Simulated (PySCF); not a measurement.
A PySCF script (with the pyscf-properties extension) for the NMR shieldings of SMILES C/C(=C\Cl)[CH2][GeH2][Cl], C$_{4}$H$_{8}$Cl$_{2}$Ge, on a GFN2-xTB geometry:

```python
import basis_set_exchange as bse
import numpy as np
from pyscf import gto, dft
from pyscf.prop import nmr

atoms = """
C     1.453005    0.651125    0.692770
C     0.726032   -0.257696   -0.244492
C     1.053734   -0.426616   -1.519791
Cl    2.382156    0.361031   -2.287275
C    -0.460429   -0.963043    0.324702
Ge   -2.047219    0.252038    0.462221
Cl   -2.378019    1.113905   -1.418670
H     1.890588    0.077487    1.509592
H     2.243481    1.191965    0.181580
H     0.750866    1.368331    1.122778
H     0.512825   -1.083404   -2.182843
H    -0.747619   -1.805412   -0.305864
H    -0.227255   -1.346231    1.317879
H    -3.296623   -0.504373    0.867765
H    -1.859937    1.378884    1.457738
"""
names = dict.fromkeys(["C", "Cl", "Ge", "H"], "pcSseg-1")
basis = {el: gto.basis.parse(bse.get_basis(n, elements=[el], fmt="nwchem")) for el, n in names.items()}
mol = gto.M(atom=atoms, basis=basis, charge=0, verbose=0)
mf = dft.RKS(mol, xc="PBE0")
mf.grids.level = 2
mf.grids.alignment = dft.numint.BLKSIZE   # the property module wants whole blocks of grid points
mf.conv_tol = 1e-9
mf.kernel()

calc = nmr.RKS(mf)   # GIAO
C = mf.mo_coeff
Co = C[:, mf.mo_occ > 0]
resp = mf.gen_response(singlet=True, hermi=2)
def vind(x):   # induced exchange potential for any number of trial vectors
    d = np.einsum("pi,xij,qj->xpq", C, 2 * x.reshape(-1, C.shape[1], Co.shape[1]), Co, optimize=True)
    return np.einsum("xpq,pi,qj->xij", resp(d - d.transpose(0, 2, 1)), C, Co, optimize=True).ravel()
mo1, _ = nmr.rhf.solve_mo1(calc, with_cphf=vind)
sigma = calc.kernel(mo1)
for i, s in enumerate(sigma):   # ppm
    print("%2d %-2s %9.2f" % (i, mol.atom_pure_symbol(i), np.trace(s) / 3))
```

Task: Give the expected output.

Result: 
```
 0 C     167.43
 1 C      47.80
 2 C      61.06
 3 Cl    763.71
 4 C     154.85
 5 Ge   1371.25
 6 Cl   1050.12
 7 H      30.22
 8 H      28.87
 9 H      30.01
10 H      25.81
11 H      29.44
12 H      29.79
13 H      26.51
14 H      26.37
```

These numbers come from an equivalent density-fitted implementation of the same equations, which agrees with the script to about 0.01 ppm for H and up to a few tenths of a ppm for heavy atoms, so last digits may differ.

Relativistic effects, spin–orbit coupling among them, are left out; they matter for Ge and for the light atoms bonded to it.

Size and cost of the density-fitted run: 197 basis functions, 80 s wall time on 1 thread of an Arm Neoverse N1, shared host; peak memory 1 GiB.
